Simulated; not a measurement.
The numbers below are computed, except where a source is named.
Ionisation of the lawrencium ion Lr2+, [Rn] 5f14 7s1, to [Rn] 5f14 as the strength of local exchange is varied. Level of theory: non-relativistic Kohn-Sham, Slater X-alpha exchange (alpha = 2/3 is LDA exchange), no correlation, spin-polarised, spherical densities, point nucleus; open shells are filled with parallel spins first (spin-orbit coupling, left out, can overturn this in heavy ions); relativity is left out, which matters for an element this heavy (a radial shooting solver on a logarithmic mesh with Libxc functionals).

alpha  E(Lr2+) (hartree)  exchange (hartree)  IE (eV)  -e of the level emptied (eV)  <r> of it (bohr)
0.61         -33497.1870           -458.6241   17.536                   14.788 (7s)             3.586
0.615        -33500.9465           -462.4372   17.570                   14.825 (7s)             3.583
0.667        -33540.0705           -502.1449   17.925                   15.210 (7s)             3.547
0.739        -33594.3204           -557.2804   18.423                   15.750 (7s)             3.499
0.773        -33619.9700           -583.3794   18.660                   16.008 (7s)             3.477
0.902        -33717.4710           -682.7676   19.574                   17.006 (7s)             3.396
0.948        -33752.3091           -718.3482   19.905                   17.368 (7s)             3.369

NIST Atomic Spectra Database: 21.80 eV (theoretical). The central value is not met in this range of alpha. Relativity is left out here, which matters for elements this heavy.

Time and hardware: 14 timed runs behind this took 0.33 to 0.37 s of wall time each (median 0.34 s), on one thread (processor not recorded).
